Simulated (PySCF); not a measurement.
F4Se, charge +1, doublet, geometry from GFN2-xTB (a state made from the parent by changing its charge; the spin is typed, not shown lowest).

The PySCF input:
```python
from pyscf import gto, scf, dft

mol = gto.M(
    atom='''
Se    0.001759    0.000731    0.275805
F     0.733330    1.013486   -0.796471
F     1.483986   -1.077010    0.261507
F    -0.743397   -1.017666   -0.781672
F    -1.480565    1.078430    0.274707
''',
    basis='sto-3g',
    charge=1,
    spin=1,
    verbose=4,
    symmetry=True,
)

mf = dft.UKS(mol)
mf.xc = 'b3lyp'
mf.kernel()
mf.analyze()
```

Q: What does this run give for the <S^2>, HOMO energy?

A: 
```json
{
 "<S^2>": "0.777",
 "HOMO energy": "-13.55 eV"
}
```

These values belong to the state on which the SCF converged, which isn't shown to be the lowest.
